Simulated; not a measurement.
Reaction (germylene loss): `C[SiH](Cl)[GeH3]` → `C[SiH2]Cl` + `[GeH2]`

Gas-phase electronic energies from the program, PBE0-D4/def2-TZVP geometries. CCSD(T)/CBS is the MP2 limit (def2-TZVPP, def2-QZVPP) plus CCSD(T) − MP2 in def2-TZVPP, frozen cores. DFT in def2-TZVPP. B3LYP here is the variant with VWN-RPA as its local correlation; programs differ in this. For Ge outer-core shells are correlated without core-valence functions, which leaves a few kJ/mol of doubt a bond. Scalar relativity is left out up to krypton.

```csv
level,ΔE (eV)
LDA (SPW92),2.34
r2SCAN,2.05
B3LYP,1.61
r2SCAN0,2.06
```

Question: What does CCSD(T)/CBS give? (Estimate.)

Answer: the program gave: +1.92 eV. The listed levels differ from it by 0.42, 0.13, -0.31, 0.14 eV.

Largest T1 diagnostic among the species: 0.012.

From PBE to PBE0 (25 % exact exchange), in def2-TZVPP and without D4, ΔE moves by +0.08 eV. At CCSD(T), def2-SVP lies −0.13 eV from the extrapolated value and def2-TZVPP +0.02 eV.

CCSD(T)/CBS has its own doubt, a few kJ/mol and more with outer-core shells, so smaller differences from it don't rank the levels.

Wall times of runs on species here (3 to 11 atoms): CCSD(T)/def2-SVP single point (3 runs), 0.55 to 5.5 s each; PBE0-D4/def2-TZVP vibrational analysis (3 runs), 3 s to 2.2 min each. They ran on 2 to 4 threads of Arm Neoverse V2 (where recorded). Some hosts were shared, and the program was a development build.
